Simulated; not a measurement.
Reaction (formal exchange of groups at a C–In bond): `C#[C][In]([F])[F]` + `C[SiH3]` → `C#CC[SiH3]` + `[F][InH][F]`

Computed with an electronic-structure code on PBE0-D4/def2-TZVP structures; ΔE is electronic, products minus reactants. CCSD(T)/CBS adds triple-zeta CCSD(T) − MP2 to the extrapolated MP2 energy (def2 sets, frozen cores). This one scheme is used for every species. Functionals use def2-TZVPP. def2 core potentials past Kr. For In outer-core shells are correlated without core-valence functions, which leaves a few kJ/mol of doubt a bond.

| level | ΔE (kcal/mol) |
| --- | --- |
| r2SCANh | 6.6 |
| HF/def2-SVP | 7.9 |

What does CCSD(T)/CBS give? (Best estimate.)

The calculation gave: +9.5 kcal/mol. The listed levels differ from it by -2.9, -1.6 kcal/mol.

Largest T1 diagnostic among the species: 0.017.

At CCSD(T), def2-SVP lies −1.1 kcal/mol from the extrapolated value and def2-TZVPP +0.8 kcal/mol. Leaving LDA and LC-ωPBE aside and taking each functional with its dispersion term where it has one, the values, not all of them listed here, spread over 3.6 kcal/mol, from PBE-D4 to B2PLYP. LDA lies −4.0 kcal/mol from PBE without D4. From BLYP to BHLYP (50 % exact exchange), in def2-TZVPP and without D4, ΔE moves by +0.8 kcal/mol.

CCSD(T)/CBS has its own doubt, a few kJ/mol and more with outer-core shells, so smaller differences from it don't rank the levels.

Wall-clock times of runs on species here (4 to 10 atoms): LC-wPBE/def2-TZVPP single point (3 runs), 0.75 to 2.1 s each; PBE0-D4/def2-TZVP vibrational analysis (4 runs), 18 s to 1.9 min each. They ran on 2 to 4 threads of various AMD EPYC and Arm Neoverse processors (where recorded). Some hosts were shared, and the program was a development build.
